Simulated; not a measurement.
## Molecular dynamics of Si16H4F3

Input:

```yaml
crystal:
  lattice:
    - [7.67918, 0.0, 0.0]
    - [3.83959, 6.650365, 0.0]
    - [0.0, 0.0, 19.128765]
  atoms:
    - { symbol: H, position: [0.16666667, 0.16666667, 0.0522773] }
    - { symbol: H, position: [0.66666667, 0.16666667, 0.0522773] }
    - { symbol: H, position: [0.16666667, 0.66666666, 0.0522773] }
    - { symbol: H, position: [0.66666667, 0.66666666, 0.0522773] }
    - { symbol: Si, position: [0.16666667, 0.16666667, 0.1306932] }
    - { symbol: Si, position: [0.66666667, 0.16666667, 0.1306932] }
    - { symbol: Si, position: [0.16666667, 0.66666666, 0.1306932] }
    - { symbol: Si, position: [0.66666667, 0.66666666, 0.1306932] }
    - { symbol: Si, position: [-0.16690934, 0.33381867, 0.16922725] }
    - { symbol: Si, position: [0.33333334, 0.33333333, 0.16912712] }
    - { symbol: Si, position: [-0.16690934, 0.83309066, 0.16922725] }
    - { symbol: Si, position: [0.33381868, 0.83309066, 0.16922725] }
    - { symbol: Si, position: [-0.16717379, 0.33434758, 0.29141169] }
    - { symbol: Si, position: [0.33333334, 0.33333333, 0.29140102] }
    - { symbol: Si, position: [-0.16717379, 0.83282621, 0.29141169] }
    - { symbol: Si, position: [0.33434759, 0.83282621, 0.29141169] }
    - { symbol: Si, position: [0.0, 0.0, 0.32186456] }
    - { symbol: Si, position: [0.49963709, 0.00072582, 0.33012291] }
    - { symbol: Si, position: [0.00072582, 0.49963709, 0.33012291] }
    - { symbol: Si, position: [0.49963709, 0.49963709, 0.33012291] }
    - { symbol: F, position: [0.49889883, 0.00220234, 0.41406359] }
    - { symbol: F, position: [0.00220235, 0.49889883, 0.41406359] }
    - { symbol: F, position: [0.49889883, 0.49889883, 0.41406359] }
basis:
  ecutwfc: 420.0
kpoints:
  mp_grid: { grid: [2, 2, 1] }
hamiltonian:
  xc: lda
  pseudopotentials: { kind: paw, paw: { folder: soft_1 } }
scf:
  occupations: { method: fermi_dirac, width: 0.02 }
  lower_state_search: "off"
md:
  timestep: 0.5
  n_steps: 80
  ensemble: nve
  temperature: 600.0
  initial_velocities: maxwell_boltzmann
  seed: 105294
  constraints: [{ sites: [0, 1, 2, 3, 4, 5, 6, 7] }]
```

Run as:

```bash
$ dft run input.yaml --threads 1 --pin off --max-ram 3072MiB --backend cpu --events-out ev --progress --plain --runs-dir out
```

It starts from a relaxed structure.

Output, in part (one step line in 2):

```
md step     0: t =     0.00 fs  T =   600.0 K  F+E_penalty+E_count = -12180.64121576 eV  E_kin = 1.163340 eV  conserved = -12179.47787577 eV  (24 SCF iters)
md step     2: t =     1.00 fs  T =   597.1 K  F+E_penalty+E_count = -12180.63551494 eV  E_kin = 1.157641 eV  conserved = -12179.47787374 eV  (13 SCF iters)
md step     4: t =     2.00 fs  T =   588.7 K  F+E_penalty+E_count = -12180.61923968 eV  E_kin = 1.141375 eV  conserved = -12179.47786449 eV  (12 SCF iters)
md step     6: t =     3.00 fs  T =   575.1 K  F+E_penalty+E_count = -12180.59300077 eV  E_kin = 1.115152 eV  conserved = -12179.47784844 eV  (3 SCF iters)
md step     8: t =     4.00 fs  T =   557.0 K  F+E_penalty+E_count = -12180.55784564 eV  E_kin = 1.080019 eV  conserved = -12179.47782639 eV  (3 SCF iters)
md step    10: t =     5.00 fs  T =   535.0 K  F+E_penalty+E_count = -12180.51520006 eV  E_kin = 1.037400 eV  conserved = -12179.47779971 eV  (12 SCF iters)
md step    12: t =     6.00 fs  T =   510.1 K  F+E_penalty+E_count = -12180.46677588 eV  E_kin = 0.989006 eV  conserved = -12179.47777030 eV  (2 SCF iters)
md step    14: t =     7.00 fs  T =   483.1 K  F+E_penalty+E_count = -12180.41445092 eV  E_kin = 0.936711 eV  conserved = -12179.47774033 eV  (3 SCF iters)
md step    16: t =     8.00 fs  T =   455.1 K  F+E_penalty+E_count = -12180.36013464 eV  E_kin = 0.882423 eV  conserved = -12179.47771182 eV  (3 SCF iters)
md step    18: t =     9.00 fs  T =   427.0 K  F+E_penalty+E_count = -12180.30563528 eV  E_kin = 0.827948 eV  conserved = -12179.47768685 eV  (2 SCF iters)
md step    20: t =    10.00 fs  T =   399.6 K  F+E_penalty+E_count = -12180.25254625 eV  E_kin = 0.774880 eV  conserved = -12179.47766650 eV  (8 SCF iters)
md step    22: t =    11.00 fs  T =   373.7 K  F+E_penalty+E_count = -12180.20216686 eV  E_kin = 0.724516 eV  conserved = -12179.47765123 eV  (5 SCF iters)
md step    24: t =    12.00 fs  T =   349.6 K  F+E_penalty+E_count = -12180.15546546 eV  E_kin = 0.677824 eV  conserved = -12179.47764121 eV  (2 SCF iters)
md step    26: t =    13.00 fs  T =   327.7 K  F+E_penalty+E_count = -12180.11308482 eV  E_kin = 0.635449 eV  conserved = -12179.47763567 eV  (3 SCF iters)
md step    28: t =    14.00 fs  T =   308.3 K  F+E_penalty+E_count = -12180.07538174 eV  E_kin = 0.597748 eV  conserved = -12179.47763357 eV  (2 SCF iters)
md step    30: t =    15.00 fs  T =   291.3 K  F+E_penalty+E_count = -12180.04248789 eV  E_kin = 0.564854 eV  conserved = -12179.47763389 eV  (9 SCF iters)
md step    32: t =    16.00 fs  T =   276.8 K  F+E_penalty+E_count = -12180.01437860 eV  E_kin = 0.536743 eV  conserved = -12179.47763552 eV  (3 SCF iters)
md step    34: t =    17.00 fs  T =   264.7 K  F+E_penalty+E_count = -12179.99093682 eV  E_kin = 0.513299 eV  conserved = -12179.47763759 eV  (4 SCF iters)
md step    36: t =    18.00 fs  T =   255.0 K  F+E_penalty+E_count = -12179.97200560 eV  E_kin = 0.494366 eV  conserved = -12179.47763955 eV  (3 SCF iters)
md step    38: t =    19.00 fs  T =   247.5 K  F+E_penalty+E_count = -12179.95742627 eV  E_kin = 0.479785 eV  conserved = -12179.47764143 eV  (2 SCF iters)
md step    40: t =    20.00 fs  T =   242.1 K  F+E_penalty+E_count = -12179.94706248 eV  E_kin = 0.469420 eV  conserved = -12179.47764274 eV  (11 SCF iters)
md step    42: t =    21.00 fs  T =   238.9 K  F+E_penalty+E_count = -12179.94081261 eV  E_kin = 0.463169 eV  conserved = -12179.47764359 eV  (3 SCF iters)
md step    44: t =    22.00 fs  T =   237.7 K  F+E_penalty+E_count = -12179.93861252 eV  E_kin = 0.460969 eV  conserved = -12179.47764388 eV  (3 SCF iters)
md step    46: t =    23.00 fs  T =   238.7 K  F+E_penalty+E_count = -12179.94043077 eV  E_kin = 0.462787 eV  conserved = -12179.47764375 eV  (3 SCF iters)
md step    48: t =    24.00 fs  T =   241.7 K  F+E_penalty+E_count = -12179.94625586 eV  E_kin = 0.468612 eV  conserved = -12179.47764378 eV  (2 SCF iters)
md step    50: t =    25.00 fs  T =   246.8 K  F+E_penalty+E_count = -12179.95607554 eV  E_kin = 0.478431 eV  conserved = -12179.47764417 eV  (11 SCF iters)
md step    52: t =    26.00 fs  T =   253.9 K  F+E_penalty+E_count = -12179.96984856 eV  E_kin = 0.492203 eV  conserved = -12179.47764538 eV  (3 SCF iters)
md step    54: t =    27.00 fs  T =   262.9 K  F+E_penalty+E_count = -12179.98746971 eV  E_kin = 0.509821 eV  conserved = -12179.47764837 eV  (3 SCF iters)
md step    56: t =    28.00 fs  T =   273.9 K  F+E_penalty+E_count = -12180.00873209 eV  E_kin = 0.531078 eV  conserved = -12179.47765363 eV  (3 SCF iters)
md step    58: t =    29.00 fs  T =   286.6 K  F+E_penalty+E_count = -12180.03329113 eV  E_kin = 0.555630 eV  conserved = -12179.47766141 eV  (2 SCF iters)
md step    60: t =    30.00 fs  T =   300.7 K  F+E_penalty+E_count = -12180.06063659 eV  E_kin = 0.582965 eV  conserved = -12179.47767196 eV  (12 SCF iters)
md step    62: t =    31.00 fs  T =   315.8 K  F+E_penalty+E_count = -12180.09007831 eV  E_kin = 0.612393 eV  conserved = -12179.47768551 eV  (3 SCF iters)
md step    64: t =    32.00 fs  T =   331.7 K  F+E_penalty+E_count = -12180.12074930 eV  E_kin = 0.643048 eV  conserved = -12179.47770133 eV  (3 SCF iters)
md step    66: t =    33.00 fs  T =   347.6 K  F+E_penalty+E_count = -12180.15162902 eV  E_kin = 0.673910 eV  conserved = -12179.47771879 eV  (3 SCF iters)
md step    68: t =    34.00 fs  T =   363.0 K  F+E_penalty+E_count = -12180.18158440 eV  E_kin = 0.703847 eV  conserved = -12179.47773738 eV  (2 SCF iters)
md step    70: t =    35.00 fs  T =   377.4 K  F+E_penalty+E_count = -12180.20942438 eV  E_kin = 0.731668 eV  conserved = -12179.47775595 eV  (12 SCF iters)
md step    72: t =    36.00 fs  T =   390.0 K  F+E_penalty+E_count = -12180.23396327 eV  E_kin = 0.756190 eV  conserved = -12179.47777343 eV  (3 SCF iters)
md step    74: t =    37.00 fs  T =   400.4 K  F+E_penalty+E_count = -12180.25408683 eV  E_kin = 0.776298 eV  conserved = -12179.47778851 eV  (3 SCF iters)
md step    76: t =    38.00 fs  T =   408.0 K  F+E_penalty+E_count = -12180.26881547 eV  E_kin = 0.791015 eV  conserved = -12179.47780058 eV  (4 SCF iters)
md step    78: t =    39.00 fs  T =   412.4 K  F+E_penalty+E_count = -12180.27736079 eV  E_kin = 0.799551 eV  conserved = -12179.47780932 eV  (3 SCF iters)
md step    80: t =    40.00 fs  T =   413.3 K  F+E_penalty+E_count = -12180.27917373 eV  E_kin = 0.801360 eV  conserved = -12179.47781377 eV  (12 SCF iters)
```

All steps were run. The conserved energy stayed within 0.011 meV per atom of its start (net change 0.0027 meV per atom), so the integration is sound. A run of 0.04 ps of so small a system gives no equilibrium averages. Limits of this set-up: coarse k mesh, thin slab, slab without dipole correction, odd electron count without spin, PAW files made for another functional.

Mean squared displacements from the first frame to the last: H 0.00 Å², Si 0.01 Å², F 0.12 Å².

Last frame:

```xyz
23
Lattice="7.6792 0.0000 0.0000 3.8396 6.6504 0.0000 0.0000 0.0000 19.1288" Properties=species:S:1:pos:R:3
H 1.920 1.108 1.000
H 5.759 1.108 1.000
H 3.840 4.434 1.000
H 7.679 4.434 1.000
Si 1.920 1.108 2.500
Si 5.759 1.108 2.500
Si 3.840 4.434 2.500
Si 7.679 4.434 2.500
Si 0.032 2.205 3.323
Si 3.889 2.220 3.191
Si 1.893 5.518 3.261
Si 5.727 5.543 3.192
Si -0.019 2.284 5.666
Si 3.942 2.193 5.504
Si 1.894 5.478 5.620
Si 5.638 5.648 5.515
Si -0.085 0.068 6.256
Si 3.830 -0.032 6.244
Si 2.034 3.202 6.323
Si 5.800 3.492 6.332
F 3.829 -0.223 7.848
F 2.059 2.792 7.875
F 5.706 3.327 7.930
```

Run time: 7.6 min on 1 thread of Intel(R) Xeon(R) Platinum 8488C (Sapphire Rapids), with other jobs on the host, peak memory 1 GiB.
